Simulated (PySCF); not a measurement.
**Electron correlation in Mn⁺ (manganese, charge +1)**

[Ar] 3d4 4s2, high-spin 5D determinant (an excited configuration). Calculation: PySCF 2.14, in x2c-TZVPPall; scalar relativity by spin-free X2C-1e. Frozen: [Ne]; 14 electrons correlated.

| level | correlation energy (mhartree) |
| --- | --- |
| CCSD | -418.31 |
| (T) | -13.42 |
| CCSD(T) | -431.73 |

Diagnostics: T1 = 0.033, D1 = 0.1697, largest double amplitude 0.122.

Is a single reference adequate?

Not fully. T1 exceeds 0.03, a sign that the reference determinant is poor.

This basis was not built for core-valence correlation, so the inner-shell part is incomplete.
